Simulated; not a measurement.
## A relaxation, step by step

CH₆O₃Si, closed shell, PBE0-D4/def2-TZVP. Settings:

```yaml
hamiltonian: {xc: pbe0, dispersion: d4}
relax: {f_tol: 0.005, max_steps: 200}
```

Start, a step off a saddle point along its unstable mode:

Si1  (-0.546, -0.784, 0.103)
C2  (0.895, 0.807, -0.690)
O3  (0.021, -1.852, -0.782)
H4  (0.773, -0.157, -0.888)
O5  (-1.906, 0.099, -0.149)
O6  (-0.290, -0.653, 1.724)
H7  (0.935, 1.218, 0.351)
H8  (0.252, 1.435, -1.295)
H9  (1.921, 0.819, -1.047)
H10  (-2.393, 0.377, 0.627)
H11  (0.338, -1.309, 2.046)
(Å)

```
step  energy less the last (meV)  largest force component (eV/Å)
   1                       904.2                           6.120
   2                       357.7                           1.873
   3                       131.5                           0.531
   4                        51.7                           0.717
   5                        15.2                           0.461
   6                         6.4                           0.214
   7                         3.1                           0.149
   8                         1.1                           0.073
   9                         0.4                           0.029
  10                         0.1                           0.009
  11                         0.0                           0.008
  12                         0.0                           0.006
  13                         0.0                           0.004
```

Step 2, positions (Å) and forces (eV/Å):

```tsv
atom	x	y	z	Fx	Fy	Fz
Si1	-0.567	-0.860	0.116	-1.175	-0.012	0.895
C2	0.902	0.863	-0.699	0.937	1.873	0.264
O3	-0.077	-2.012	-0.734	-0.026	-0.241	-0.061
H4	0.786	-0.183	-0.925	-0.100	-0.914	-0.309
O5	-1.864	0.094	-0.163	0.307	-0.267	-0.007
O6	-0.266	-0.664	1.719	0.120	-0.187	-0.379
H7	0.860	1.204	0.348	-0.070	-0.393	-0.338
H8	0.260	1.486	-1.314	-0.039	-0.100	-0.081
H9	1.946	0.957	-1.021	-0.092	0.220	0.057
H10	-2.314	0.448	0.610	0.173	-0.045	-0.091
H11	0.335	-1.333	2.062	-0.035	0.064	0.049
```

Step 9, positions (Å) and forces (eV/Å):

```csv
atom,x,y,z,Fx,Fy,Fz
Si1,-0.868,-1.159,0.302,0.015,0.000,0.018
C2,1.124,1.045,-0.856,-0.004,0.022,0.027
O3,-0.340,-2.267,-0.577,-0.007,0.001,-0.015
H4,1.032,0.010,-1.192,-0.006,-0.015,-0.004
O5,-2.055,-0.129,-0.050,0.001,0.010,0.029
O6,-0.403,-0.818,1.818,-0.001,0.001,-0.008
H7,0.917,1.132,0.214,0.006,-0.001,-0.027
H8,0.429,1.672,-1.413,0.001,-0.006,0.003
H9,2.146,1.375,-1.037,-0.002,0.002,0.001
H10,-2.284,0.511,0.630,0.004,-0.013,-0.028
H11,0.303,-1.373,2.159,-0.007,0.000,0.004
```

Step 12, positions (Å) and forces (eV/Å):

```tsv
atom	x	y	z	Fx	Fy	Fz
Si1	-0.860	-1.159	0.300	-0.002	0.002	0.003
C2	1.116	1.045	-0.851	0.001	-0.002	-0.006
O3	-0.339	-2.272	-0.578	-0.001	0.001	0.000
H4	1.039	0.003	-1.175	0.002	0.004	0.002
O5	-2.031	-0.115	-0.062	0.005	-0.005	-0.002
O6	-0.408	-0.826	1.822	0.003	-0.001	-0.002
H7	0.942	1.137	0.223	0.001	0.000	0.001
H8	0.388	1.647	-1.393	0.004	-0.001	0.002
H9	2.124	1.399	-1.069	-0.005	-0.001	0.001
H10	-2.254	0.535	0.609	-0.003	0.002	0.002
H11	0.282	-1.395	2.175	-0.002	0.001	0.000
```

Last step (13):

```
11
angstrom
Si -0.8615 -1.1594 0.3000
C 1.1179 1.0451 -0.8507
O -0.3420 -2.2724 -0.5775
H 1.0467 0.0028 -1.1732
O -2.0321 -0.1148 -0.0633
O -0.4087 -0.8254 1.8212
H 0.9515 1.1352 0.2247
H 0.3818 1.6420 -1.3873
H 2.1212 1.4060 -1.0762
H -2.2554 0.5355 0.6073
H 0.2802 -1.3947 2.1750
```

The run took about 14 s on 8 CPU threads of an Intel Xeon 6975P-C (shared host).
